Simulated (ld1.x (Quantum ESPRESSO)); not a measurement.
Logarithmic derivatives: zirconium, PAW

* Element: Zr
* Generator: ld1.x (Quantum ESPRESSO) 7.5
* Type: PAW
* Functional: PBE
* Relativity: non-relativistic
* Frozen core: [Ar] 3d10 4s2
* Valence charge: 10
* Reference configuration: 4p6 4d2 5s2 5p0
* Partial waves: 5s (bound): rcut 2.65, rcutus 3.65 bohr; 5s channel at 3.4 Ry: rcut 2.65, rcutus 3.65 bohr; 4p (bound): rcut 1.90, rcutus 2.65 bohr; 5p (bound, empty): rcut 1.90, rcutus 2.65 bohr; 4d (bound): rcut 2.40, rcutus 3.05 bohr; 4d channel at 3.95 Ry: rcut 2.40, rcutus 3.05 bohr
* Local potential: all-electron potential smoothed inside 3.30 bohr (lloc = -1)
* Core correction: a·sin(br)/r model core, default radius (ld1.x builds one for every PAW set, though the input has nlcc=.false.)
* Augmentation charge: GAUSS, radius 1.40 bohr

The phase is arctan(r·u′/u) with u = r·R(r), unwrapped; energies in Ry, scanned from -4 to 5 Ry. A pole is an energy at which the radial function vanishes at the test radius. The pseudo phase is shifted by a multiple of π to meet the all-electron one at the reference energy, and phase errors are pseudo minus all-electron; the curves can meet again beyond the range given. Levels narrower than the energy grid can be missing from the lists of poles. Where the grid stepped over a known ghost or core level, its pole and its step of π were put in at the level’s energy. n/a: not evaluated, since a narrow level or a reset projector energy made the automatic matching unsafe.

```
channel  radius (bohr)  reference energy (Ry)  poles, all-electron     poles, pseudo  unbroken range about the reference energy with phases within 0.05 rad  phase error 1 Ry above the reference energy (rad)
      s           3.97                  -0.31    -3.84, 0.36, 3.98  0.34, 3.66, 4.06                                                            -3.8 to 1.4                                             -0.010
      p           3.97                  -0.11           0.94, 4.69        0.94, 4.58                                                                    n/a                                                n/a
      d           3.97                  -0.29          -0.18, 2.17       -0.18, 2.17                                                        the whole range                                             -0.014
```

Phases in the d channel:

```tsv
E (Ry)	all-electron	pseudo
-4.00	1.444	1.444
-3.76	1.440	1.440
-3.52	1.435	1.435
-3.28	1.430	1.430
-3.04	1.425	1.425
-2.80	1.418	1.418
-2.56	1.411	1.411
-2.32	1.403	1.403
-2.08	1.393	1.393
-1.84	1.381	1.380
-1.60	1.365	1.365
-1.36	1.346	1.346
-1.12	1.318	1.318
-0.88	1.274	1.274
-0.64	1.181	1.180
-0.40	0.595	0.594
-0.16	-1.604	-1.604
0.08	-1.811	-1.812
0.32	-1.965	-1.968
0.56	-2.247	-2.253
0.80	-3.063	-3.081
1.04	-4.061	-4.068
1.28	-4.408	-4.410
1.52	-4.550	-4.551
1.76	-4.629	-4.629
2.00	-4.682	-4.682
2.24	-4.724	-4.724
2.48	-4.761	-4.761
2.72	-4.799	-4.799
2.96	-4.844	-4.843
3.20	-4.906	-4.905
3.44	-5.010	-5.010
3.68	-5.256	-5.255
3.92	-6.155	-6.155
4.16	-7.248	-7.247
4.40	-7.549	-7.548
4.64	-7.664	-7.663
4.88	-7.726	-7.724
```

The calculation behind this took 3.6 s of wall time on one thread (processor not recorded).
